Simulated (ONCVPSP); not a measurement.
## Scattering properties, ONCV potential for Ga (Z = 31)

| Quantity | Value |
| --- | --- |
| Element | Ga (Z = 31) |
| Generator | ONCVPSP 4.0.1 |
| Type | optimised norm-conserving Vanderbilt (ONCV) |
| Functional | BLYP |
| Relativity | scalar-relativistic |
| Frozen core | [Ne] |
| Valence charge | 21 |
| Reference configuration | 3s2 3p6 3d10 (charge +3) |
| Partial waves | 3s: rc 0.65 bohr, ncon 3, nbas 6, qcut 10.1 1/bohr, 3 projectors, debl 3.2 Ha; 3p: rc 0.90 bohr, ncon 3, nbas 7, qcut 15 1/bohr, 3 projectors, debl 3.1 Ha; 3d: rc 1.35 bohr, ncon 4, nbas 9, qcut 10 1/bohr, 2 projectors, debl 1.7 Ha |
| Local potential | polynomial inside 0.60 bohr (lpopt 5, dvloc0 -1 Ha) |
| Core correction | none |

In the s channel the program set the typed energies aside and used -6.672, 0.250, 3.450 Ha. In the p channel the program set the typed energies aside and used -4.865, 0.250, 3.350 Ha. In the d channel the program set the typed energies aside and used -1.928, 0.250 Ha.

The phase is arctan(r·R′/R) of the radial function R(r), unwrapped; energies in Ha, scanned from -8 to 5 Ha. A pole is an energy at which the radial function vanishes at the test radius. The pseudo phase is shifted by a multiple of π to meet the all-electron one at the reference energy, and phase errors are pseudo minus all-electron; the curves can meet again beyond the range given. Levels narrower than the energy grid can be missing from the lists of poles.

| channel | radius (bohr) | reference energy (Ha) | poles, all-electron | poles, pseudo | unbroken range about the reference energy with phases within 0.05 rad | phase error 1 Ha above the reference energy (rad) |
| --- | --- | --- | --- | --- | --- | --- |
| s | 0.66 | -6.67 | none | none | the whole range | +0.000 |
| p | 0.92 | -4.86 | -2.12 | -2.12 | the whole range | +0.000 |
| d | 1.37 | -1.93 | -1.44 | -1.44 | the whole range | -0.000 |

Phases in the s channel:

```json
{"E (Ha)": "-7.96", "all-electron": "-0.865", "pseudo": "-0.865"}
{"E (Ha)": "-7.60", "all-electron": "-0.918", "pseudo": "-0.918"}
{"E (Ha)": "-7.24", "all-electron": "-0.967", "pseudo": "-0.967"}
{"E (Ha)": "-6.88", "all-electron": "-1.011", "pseudo": "-1.011"}
{"E (Ha)": "-6.52", "all-electron": "-1.051", "pseudo": "-1.051"}
{"E (Ha)": "-6.16", "all-electron": "-1.088", "pseudo": "-1.088"}
{"E (Ha)": "-5.80", "all-electron": "-1.122", "pseudo": "-1.122"}
{"E (Ha)": "-5.44", "all-electron": "-1.153", "pseudo": "-1.153"}
{"E (Ha)": "-5.08", "all-electron": "-1.181", "pseudo": "-1.181"}
{"E (Ha)": "-4.72", "all-electron": "-1.208", "pseudo": "-1.208"}
{"E (Ha)": "-4.36", "all-electron": "-1.232", "pseudo": "-1.232"}
{"E (Ha)": "-4.00", "all-electron": "-1.255", "pseudo": "-1.255"}
{"E (Ha)": "-3.64", "all-electron": "-1.276", "pseudo": "-1.276"}
{"E (Ha)": "-3.28", "all-electron": "-1.295", "pseudo": "-1.295"}
{"E (Ha)": "-2.92", "all-electron": "-1.314", "pseudo": "-1.314"}
{"E (Ha)": "-2.56", "all-electron": "-1.331", "pseudo": "-1.331"}
{"E (Ha)": "-2.20", "all-electron": "-1.347", "pseudo": "-1.347"}
{"E (Ha)": "-1.84", "all-electron": "-1.362", "pseudo": "-1.362"}
{"E (Ha)": "-1.48", "all-electron": "-1.376", "pseudo": "-1.376"}
{"E (Ha)": "-1.12", "all-electron": "-1.390", "pseudo": "-1.390"}
{"E (Ha)": "-0.76", "all-electron": "-1.403", "pseudo": "-1.403"}
{"E (Ha)": "-0.40", "all-electron": "-1.415", "pseudo": "-1.415"}
{"E (Ha)": "-0.04", "all-electron": "-1.426", "pseudo": "-1.426"}
{"E (Ha)": "0.32", "all-electron": "-1.437", "pseudo": "-1.437"}
{"E (Ha)": "0.68", "all-electron": "-1.448", "pseudo": "-1.448"}
{"E (Ha)": "1.04", "all-electron": "-1.458", "pseudo": "-1.458"}
{"E (Ha)": "1.40", "all-electron": "-1.467", "pseudo": "-1.467"}
{"E (Ha)": "1.76", "all-electron": "-1.477", "pseudo": "-1.477"}
{"E (Ha)": "2.12", "all-electron": "-1.486", "pseudo": "-1.486"}
{"E (Ha)": "2.48", "all-electron": "-1.494", "pseudo": "-1.494"}
{"E (Ha)": "2.84", "all-electron": "-1.502", "pseudo": "-1.502"}
{"E (Ha)": "3.20", "all-electron": "-1.510", "pseudo": "-1.510"}
{"E (Ha)": "3.56", "all-electron": "-1.518", "pseudo": "-1.518"}
{"E (Ha)": "3.92", "all-electron": "-1.526", "pseudo": "-1.526"}
{"E (Ha)": "4.28", "all-electron": "-1.533", "pseudo": "-1.533"}
{"E (Ha)": "4.64", "all-electron": "-1.540", "pseudo": "-1.540"}
{"E (Ha)": "5.00", "all-electron": "-1.547", "pseudo": "-1.547"}
```

Cost: the ONCVPSP run behind this took 7.9 s on one thread (processor not recorded).
